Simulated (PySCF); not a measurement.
**How a change of structure moves an absorption spectrum**

Method: PySCF, TDDFT B3LYP/def2-SVPD, vertical, gas phase, core orbitals frozen in the response, def2 core potentials past Kr. Geometries: PBE0-D3(BJ)/def2-SVP; one conformer of each isolated species. Triplets are in the Tamm–Dancoff approximation. Atoms past krypton carry core potentials; spin–orbit coupling is left out.

Parent: `[Cl][Zr]([Cl])([Cl])[Cl]`, with lowest singlet excitation energy 5.34 eV, S1–T1 gap 0.21 eV, LUMO energy -3.03 eV, HOMO energy -9.50 eV. Its spectrum: 232 nm (f 0.000 summed over 2 states); 232 nm (f 0.000); 224 nm (f 0.075 summed over 3 states); 213 nm (f 0.000 summed over 3 states) [of 10 roots; the last level is left out, as the window may have cut its degenerate partner].

Shifts from the parent:

```json
{"change": "ligand (all four): Cl to SMe", "SMILES": "C[S][Zr]([S]C)([S]C)[S]C", "Δ S1 (eV)": "-1.85", "Δ S1−T1 (eV)": "+0.04", "Δ LUMO (eV)": "+0.77", "Δ HOMO (eV)": "+2.79"}
{"change": "ligand (all four): Cl to vinyl", "SMILES": "C=[CH][Zr]([CH]=C)([CH]=C)[CH]=C", "Δ S1 (eV)": "-0.86", "Δ S1−T1 (eV)": "+0.16", "Δ LUMO (eV)": "+1.65", "Δ HOMO (eV)": "+2.56"}
{"change": "ligand (all four): Cl to OMe", "SMILES": "C[O][Zr]([O]C)([O]C)[O]C", "Δ S1 (eV)": "+0.97", "Δ S1−T1 (eV)": "-0.14", "Δ LUMO (eV)": "+2.85", "Δ HOMO (eV)": "+2.16"}
{"change": "ligand (all four): Cl to NHMe", "SMILES": "C[NH][Zr]([NH]C)([NH]C)[NH]C", "Δ S1 (eV)": "-0.68", "Δ S1−T1 (eV)": "-0.03", "Δ LUMO (eV)": "+2.77", "Δ HOMO (eV)": "+3.61"}
{"change": "ligand (all four): Cl to SH", "SMILES": "[SH][Zr]([SH])([SH])[SH]", "Δ S1 (eV)": "-1.45", "Δ S1−T1 (eV)": "0.00", "Δ LUMO (eV)": "+0.30", "Δ HOMO (eV)": "+1.84"}
{"change": "ligand (all four): Cl to CCH", "SMILES": "C#[C][Zr]([C]#C)([C]#C)[C]#C", "Δ S1 (eV)": "-1.40", "Δ S1−T1 (eV)": "+0.14", "Δ LUMO (eV)": "+0.12", "Δ HOMO (eV)": "+1.64"}
```

Question: Predict the same shifts for this change: ligand (all four): Cl to OSiH3 (`[SiH3][O][Zr]([O][SiH3])([O][SiH3])[O][SiH3]`).

Answer: Δ lowest singlet excitation energy +1.40 eV, Δ S1–T1 gap -0.07 eV, Δ LUMO energy +2.13 eV, Δ HOMO energy +1.05 eV. Spectrum: 184 nm (f 0.000 summed over 3 states); 179 nm (f 0.000 summed over 3 states); 177 nm (f 0.000); 177 nm (f 0.001 summed over 2 states) [of 10 roots; the last level is left out, as the window may have cut its degenerate partner]. S1 falls most with ligand (all four): Cl to SMe (-1.85 eV), and it rises most with ligand (all four): Cl to OSiH3 (+1.40 eV). S1 is simply the lowest singlet of each species and needn't be the same kind of state throughout. Over these 7 changes the shifts of S1 and of the HOMO–LUMO gap correlate with r = 1.00.

Lowest levels of each derivative:
- `[SiH3][O][Zr]([O][SiH3])([O][SiH3])[O][SiH3]`: 6.73 eV (f 0.000 summed over 3 states); 6.94 eV (f 0.000 summed over 3 states); 6.99 eV (f 0.000)
- `C[S][Zr]([S]C)([S]C)[S]C`: 3.48 eV (f 0.006); 3.61 eV (f 0.007); 3.78 eV (f 0.002)
- `C=[CH][Zr]([CH]=C)([CH]=C)[CH]=C`: 4.48 eV (f 0.000); 4.51 eV (f 0.001); 4.59 eV (f 0.005)
- `C[O][Zr]([O]C)([O]C)[O]C`: 6.30 eV (f 0.000 summed over 3 states); 6.70 eV (f 0.000 summed over 2 states); 6.72 eV (f 0.000 summed over 4 states) [of 10 roots; the last level is left out, as the window may have cut its degenerate partner]
- `C[NH][Zr]([NH]C)([NH]C)[NH]C`: 4.66 eV (f 0.002 summed over 2 states); 4.81 eV (f 0.029); 4.82 eV (f 0.028)
- `[SH][Zr]([SH])([SH])[SH]`: 3.89 eV (f 0.003); 3.90 eV (f 0.002); 4.29 eV (f 0.056 summed over 2 states)
- `C#[C][Zr]([C]#C)([C]#C)[C]#C`: 3.93 eV (f 0.000 summed over 3 states); 4.09 eV (f 0.045 summed over 3 states); 4.20 eV (f 0.000 summed over 3 states) [of 10 roots; the last level is left out, as the window may have cut its degenerate partner]

Run times: 8 timed runs behind this (TDDFT B3LYP/def2-SVPD; inputs of 5 to 25 atoms) needed 20 s to 7.7 min of wall time each (median 3.8 min), on one thread of various Arm Neoverse and Intel Xeon processors (where recorded). Some hosts were shared with other jobs, which can slow a run.
